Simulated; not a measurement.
Name a neutral molecule of C, F, N, O, Si and H with LUMO energy (PBE0/def2-TZVPP) between 0.60 and 0.90 eV and LUMO energy (PBE/def2-TZVPP) between -0.10 and 0.20 eV (PBE0-D4/def2-TZVP geometry).

`N[Si]1(F)CCO1` (0.90 eV, 0.06 eV); `N[SiH](F)OCF` (0.84 eV, 0.00 eV). Other molecules can fit too; these were computed, each in one conformer that needn't be the lowest.

Wall times of runs on species here: PBE0-D4/def2-TZVP relaxation (2 runs), 41 to 51 s each. They ran on 4 threads of Arm Neoverse V2. Shared hosts; development build.
